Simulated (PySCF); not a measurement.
HSe, charge -1, singlet, at a GFN2-xTB geometry (a state made from the parent by changing its charge) (in this run its highest filled SCF level lies above zero, so its values depend strongly on the basis, on diffuse functions most of all); R2SCAN/6-31G* (PySCF).

Here is a job for PySCF.
```python
from pyscf import gto, scf, dft

mol = gto.M(
    atom='''
Se   -0.00000000   -0.00000000   -0.03928507
H     0.00000000    0.00000000    1.33569224
''',
    basis='6-31g*',
    charge=-1,
    verbose=4,
)

mf = dft.RKS(mol)
mf.xc = 'r2scan'
mf.kernel()
mf.analyze()
```

### Question
What does PySCF print? Leave out banner, timings and long lists.

### Answer

```
PySCF version 2.14.0

[INPUT] verbose = 4
[INPUT] num. atoms = 2
[INPUT] num. electrons = 36
[INPUT] charge = -1
[INPUT] spin (= nelec alpha-beta = 2S) = 0
[INPUT] symmetry False subgroup None
[INPUT] Mole.unit = angstrom
[INPUT] Symbol           X                Y                Z      unit          X                Y                Z       unit  Magmom
[INPUT]  1 Se     0.000000000000   0.000000000000  -0.039285070000 AA    0.000000000000   0.000000000000  -0.074238023084 Bohr   0.0
[INPUT]  2 H      0.000000000000   0.000000000000   1.335692240000 AA    0.000000000000   0.000000000000   2.524092520307 Bohr   0.0

nuclear repulsion = 13.0853251471328
number of shells = 14
number of NR pGTOs = 99
number of NR cGTOs = 34
basis = 6-31g*
ecp = {}

******** <class 'pyscf.dft.rks.RKS'> ********
method = RKS
initial guess = minao
damping factor = 0
level_shift factor = 0
DIIS = <class 'pyscf.scf.diis.CDIIS'>
diis_start_cycle = 1
diis_space = 8
diis_damp = 0
SCF conv_tol = 1e-09
SCF conv_tol_grad = None
SCF max_cycles = 50
direct_scf = True
direct_scf_tol = 1e-13
XC library pyscf.dft.libxc version 7.1.2
    S. Lehtola, C. Steigemann, M. J. T. Oliveira, and M. A. L. Marques,  SoftwareX 7, 1–5 (2018)
XC functionals = r2scan
    J. W. Furness, A. D. Kaplan, J. Ning, J. P. Perdew, and J. Sun,  J. Phys. Chem. Lett. 11, 8208–8215 (2020)
    J. W. Furness, A. D. Kaplan, J. Ning, J. P. Perdew, and J. Sun,  J. Phys. Chem. Lett. 11, 9248–9248 (2020)
    J. W. Furness, A. D. Kaplan, J. Ning, J. P. Perdew, and J. Sun,  J. Phys. Chem. Lett. 11, 8208–8215 (2020)
    J. W. Furness, A. D. Kaplan, J. Ning, J. P. Perdew, and J. Sun,  J. Phys. Chem. Lett. 11, 9248–9248 (2020)
radial grids:
    Treutler-Ahlrichs [JCP 102, 346 (1995); DOI:10.1063/1.469408] (M4) radial grids

becke partition: Becke, JCP 88, 2547 (1988); DOI:10.1063/1.454033
pruning grids: <function nwchem_prune>
grids dens level: 3
symmetrized grids: False
atomic radii adjust function: <function treutler_atomic_radii_adjust>
small_rho_cutoff = 0
Set gradient conv threshold to 3.16228e-05
Initial guess from minao.
tot grids = 30232
init E= -2400.90276560101
  HOMO = -0.272078209975011  LUMO = 0.0130693902116166  gap/eV = 7.75926
cycle= 1 E= -2401.7985133433  delta_E= -0.896  |g|= 0.342  |ddm|= 1.38
  HOMO = 0.141749191604271  LUMO = 0.346908875050375  gap/eV = 5.58268
cycle= 2 E= -2401.80443774628  delta_E= -0.00592  |g|= 0.42  |ddm|= 1.62
  HOMO = 0.0684244244382772  LUMO = 0.300949788819499  gap/eV = 6.32734
cycle= 3 E= -2401.85715373464  delta_E= -0.0527  |g|= 0.0691  |ddm|= 0.703
  HOMO = 0.0564844686287385  LUMO = 0.292133372530609  gap/eV = 6.41233
cycle= 4 E= -2401.85774789411  delta_E= -0.000594  |g|= 0.00228  |ddm|= 0.0639
  HOMO = 0.0548565985837939  LUMO = 0.290652539548146  gap/eV = 6.41633
cycle= 5 E= -2401.85774917428  delta_E= -1.28e-06  |g|= 0.00056  |ddm|= 0.00456
  HOMO = 0.0547999809360875  LUMO = 0.290614771183617  gap/eV = 6.41685
cycle= 6 E= -2401.85774926585  delta_E= -9.16e-08  |g|= 0.000196  |ddm|= 0.00105
  HOMO = 0.0548060611667464  LUMO = 0.290636350973356  gap/eV = 6.41727
cycle= 7 E= -2401.85774928062  delta_E= -1.48e-08  |g|= 1.44e-05  |ddm|= 0.000322
  HOMO = 0.0548042451172048  LUMO = 0.290632877536808  gap/eV = 6.41722
cycle= 8 E= -2401.85774928071  delta_E= -8.82e-11  |g|= 7.3e-07  |ddm|= 3.01e-05
  HOMO = 0.0548042633727869  LUMO = 0.290633098674241  gap/eV = 6.41723
Extra cycle  E= -2401.85774928071  delta_E= 1.36e-12  |g|= 2.74e-07  |ddm|= 1.78e-06
converged SCF energy = -2401.85774928071
**** SCF Summaries ****
Total Energy =                       -2401.857749280705775
Nuclear Repulsion Energy =              13.085325147132792
One-electron Energy =                -3380.172765173483640
Two-electron Energy =                  965.229690745645371
Two-electron Coulomb Energy =         1052.951945050926952
DFT Exchange-Correlation Energy =      -87.722254305281595
HOMO-LUMO gap [eV] =                     6.417229472034867
**** MO energy ****
MO #1   energy= -452.94256852583   occ= 2
MO #2   energy= -57.5865367805072  occ= 2
MO #3   energy= -51.6087456167136  occ= 2
MO #4   energy= -51.606351221977   occ= 2
MO #5   energy= -51.6063512219769  occ= 2
MO #6   energy= -7.46485914981957  occ= 2
MO #7   energy= -5.38906209163064  occ= 2
MO #8   energy= -5.37777543605105  occ= 2
MO #9   energy= -5.37777543605103  occ= 2
MO #10  energy= -1.70631820757131  occ= 2
MO #11  energy= -1.70190035863359  occ= 2
MO #12  energy= -1.70190035863358  occ= 2
MO #13  energy= -1.69332953368014  occ= 2
MO #14  energy= -1.6933295011498   occ= 2
MO #15  energy= -0.368772459403266 occ= 2
MO #16  energy= -0.0869711539608131 occ= 2
MO #17  energy= 0.0548042633727681 occ= 2
MO #18  energy= 0.0548042633727869 occ= 2
MO #19  energy= 0.290633098674241  occ= 0
MO #20  energy= 0.41650056638994   occ= 0
MO #21  energy= 0.497815156782176  occ= 0
MO #22  energy= 0.525687872370933  occ= 0
MO #23  energy= 0.525687872370981  occ= 0
MO #24  energy= 0.802372540593794  occ= 0
MO #25  energy= 0.802372540593799  occ= 0
MO #26  energy= 0.836095864547796  occ= 0
 ** Mulliken pop on meta-lowdin orthogonal AOs  **
 ** Mulliken pop  **
pop of  0 Se 1s           2.00000
pop of  0 Se 2s           1.99998
pop of  0 Se 3s           1.99979
pop of  0 Se 4s           1.83674
pop of  0 Se 5s           0.01053
pop of  0 Se 2px          2.00000
pop of  0 Se 2py          2.00000
pop of  0 Se 2pz          1.99999
pop of  0 Se 3px          1.99993
pop of  0 Se 3py          1.99993
pop of  0 Se 3pz          1.99990
pop of  0 Se 4px          1.98461
pop of  0 Se 4py          1.98461
pop of  0 Se 4pz          1.15262
pop of  0 Se 5px          0.01423
pop of  0 Se 5py          0.01423
pop of  0 Se 5pz          0.00727
pop of  0 Se 3dxy         1.99974
pop of  0 Se 3dyz         1.99967
pop of  0 Se 3dz^2        1.99951
pop of  0 Se 3dxz         1.99967
pop of  0 Se 3dx2-y2      1.99974
pop of  0 Se 4dxy         0.00026
pop of  0 Se 4dyz         0.00152
pop of  0 Se 4dz^2        0.00823
pop of  0 Se 4dxz         0.00152
pop of  0 Se 4dx2-y2      0.00026
pop of  0 Se 5dxy         0.00000
pop of  0 Se 5dyz         0.00005
pop of  0 Se 5dz^2        0.00065
pop of  0 Se 5dxz         0.00005
pop of  0 Se 5dx2-y2      0.00000
pop of  1 H 1s            0.97957
pop of  1 H 2s            0.00520
 ** Mulliken atomic charges  **
charge of    0Se =     -1.01523
charge of    1H =      0.01523

WARN: System has nonzero charge -1; the dipole moment is origin-dependent.
Location of origin: [0. 0. 0.]

Dipole moment(X, Y, Z, Debye):  0.00000,  0.00000,  0.78087
```
